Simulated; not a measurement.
The numbers below are computed, except where a source is named.
All-electron atom: Zn in [Ar] 3d10 4s2. Level of theory: scalar-relativistic Kohn-Sham, BLYP, spin-unpolarised, spherical densities, point nucleus (a radial shooting solver on a logarithmic mesh with Libxc functionals).

Local quantities along the radius. ELF = 1/(1 + alpha^2) is the electron localisation function; alpha = (tau - tau_W)/tau_unif compares the Pauli kinetic energy density with that of the uniform gas. tau is taken from the large components.

```
   r/bohr * ELF (the largest magnitude, 1, reaches the edge; | marks zero)
  0.00299 |                                                      *
 0.003988 |                                                      *
 0.005362 |                                                      *
 0.007152 |                                                      *
 0.009539 |                                                      *
  0.01282 |                                                      *
   0.0171 |                                                      *
    0.023 |                                                      *
  0.03067 |                                                    *
  0.04124 |                                               *
    0.055 |                              *
  0.07336 |               *
  0.09863 |                    *
   0.1315 |                                     *
   0.1769 |                                           *
   0.2359 |                                  *
   0.3146 |            *
    0.423 |                    *
   0.5642 |                                       *
   0.7585 |                                        *
    1.012 |                              *
    1.349 |              *
    1.814 |          *
     2.42 |                   *
    3.253 |                                 *
    4.339 |                                        *
    5.833 |                                       *
     7.78 |                            *
    10.38 |       *
```

On this mesh the ELF has minima near r = 0.085, 0.37, 1.6 bohr, which separate the shells, and maxima near 0.18 (0.81), 0.65 (0.77), 5.0 (0.75).

Run time: the run behind this took 0.12 s of wall time on one thread (processor not recorded).
